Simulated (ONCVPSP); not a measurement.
**How hard is this U ONCV potential?**

ONCVPSP 4.0.1 input, shortened (lines: element, Z, core and valence counts, functional; n l f; lmax; l rc ep ncon nbas qcut; lloc lpopt rc5 dvloc0; l nproj debl; icmod fcfact rcfact), PBE, fully relativistic:

```
  U 92.00   14    4        4      upf
    1    0    2.00
    2    0    2.00
    2    1    6.00
    3    0    2.00
    3    1    6.00
    3    2   10.00
    4    0    2.00
    4    1    6.00
    4    2   10.00
    4    3   14.00
    5    0    2.00
    5    1    6.00
    5    2   10.00
    6    0    2.00
    5    3    3.00
    6    1    6.00
    6    2    1.00
    7    0    1.75
    3
    0    3.60    0.00    4    8    1.70
    1    3.05    0.00    4    7    3.80
    2    2.95    0.00    5    8    3.10
    3    1.35    0.00    4    8    9.40
    4    1    1.20    0.00
    0    2    1.20
    1    3    2.10
    2    2    3.60
    3    2    3.20
    4    0.30    0.00
```

Open shells are filled in proportion to 2j + 1.

Task: For each optimised wave give the share of its norm inside rc, the residual kinetic energy above qcut (Ha) and the cutoffs (Ha) for errors of 10, 1, 0.1 and 0.01 mHa per electron.

Result:

| wave | norm inside rc | residual KE | 10 mHa | 1 mHa | 0.1 mHa | 0.01 mHa |
| --- | --- | --- | --- | --- | --- | --- |
| 7s | 0.427 | 2.3e-03 | 0.9 | 2.0 | 10.9 | 13.6 |
| s projector 2 | 0.184 | 1.7e-01 | 3.8 | 13.0 | 16.8 | 19.2 |
| 6p j=3/2 | 0.948 | 5.5e-07 | 3.4 | 4.5 | 5.4 | 6.3 |
| p projector 2 j=3/2 | 0.169 | 1.3e-04 | 3.5 | 4.4 | 8.3 | 20.7 |
| p projector 3 j=3/2 | 0.141 | 6.2e-03 | 6.3 | 9.4 | 23.6 | 27.8 |
| 6p j=1/2 | 0.982 | 2.8e-05 | 4.5 | 5.6 | 6.9 | 9.9 |
| p projector 2 j=1/2 | 0.177 | 4.1e-05 | 4.5 | 5.8 | 7.0 | 9.6 |
| p projector 3 j=1/2 | 0.165 | 1.2e-03 | 5.8 | 7.5 | 21.6 | 27.9 |
| 6d j=5/2 | 0.484 | 4.0e-04 | 3.2 | 4.4 | 6.0 | 13.2 |
| d projector 2 j=5/2 | 0.143 | 1.8e-01 | 5.8 | 7.9 | 12.2 | 19.8 |
| 6d j=3/2 | 0.542 | 9.5e-04 | 3.4 | 4.8 | 8.6 | 17.4 |
| d projector 2 j=3/2 | 0.144 | 2.2e-01 | 6.0 | 7.8 | 13.4 | 23.8 |
| 5f j=7/2 | 0.498 | 9.5e-04 | 36.6 | 44.3 | 130.8 | 155.4 |
| f projector 2 j=7/2 | 0.079 | 1.7e-03 | 37.9 | 46.6 | 98.5 | 167.2 |
| 5f j=5/2 | 0.524 | 1.1e-03 | 37.1 | 44.9 | 133.6 | 157.3 |
| f projector 2 j=5/2 | 0.078 | 1.9e-03 | 38.2 | 47.2 | 101.8 | 169.1 |

The occupied waves need 45 Ha and 134 Ha for 1 and 0.1 mHa. Note: ghosts flagged at negative energy: s at -182.4 eV, s at -3.5 eV; GHOST(+) flagged for p3/2 at 89.4 eV, p1/2 at 119.0 eV, d5/2 at 133.8 eV, d3/2 at 141.6 eV. A true bound ghost makes a file unfit for plane-wave use. 2 of 4 tests not solved or not reliable.

The ONCVPSP run behind this took 11 s on one thread (processor not recorded).
